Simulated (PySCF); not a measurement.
## From a computed spectrum to the compound

A species of 5 atoms with charge 1 has these harmonic modes (PBE0, small Gaussian bases with core potentials, PySCF 2.14.0):

```json
{"cm⁻¹": "124", "km/mol": "6.6", "symmetry": "b1"}
{"cm⁻¹": "332", "km/mol": "3.6", "symmetry": "b2"}
{"cm⁻¹": "403", "km/mol": "42.5", "symmetry": "a1"}
{"cm⁻¹": "636", "km/mol": "1.9", "symmetry": "b2"}
{"cm⁻¹": "788", "km/mol": "131.1", "symmetry": "a1"}
{"cm⁻¹": "802", "km/mol": "34.1", "symmetry": "b1"}
{"cm⁻¹": "951", "km/mol": "112.3", "symmetry": "a1"}
{"cm⁻¹": "1034", "km/mol": "219.9", "symmetry": "b2"}
{"cm⁻¹": "2007", "km/mol": "599.0", "symmetry": "a1"}
```

Which species is it, and in which structure?

[La(CO3)]+ (singlet):
```xyz
5

La    0.0000    0.0000   -0.7602
O     1.0982    0.0000    1.0605
O    -1.0982    0.0000    1.0605
C     0.0000    0.0000    1.8890
O     0.0000    0.0000    3.0637
```
Ideal gas at 298.15 K and 1 bar: S = 307.1 J/(mol K), Cp = 67.0 J/(mol K), H − H(0 K) = 14.5 kJ/mol (rigid rotor, harmonic modes, spin degeneracy alone). 
 Other answers can fit too; this one was computed.
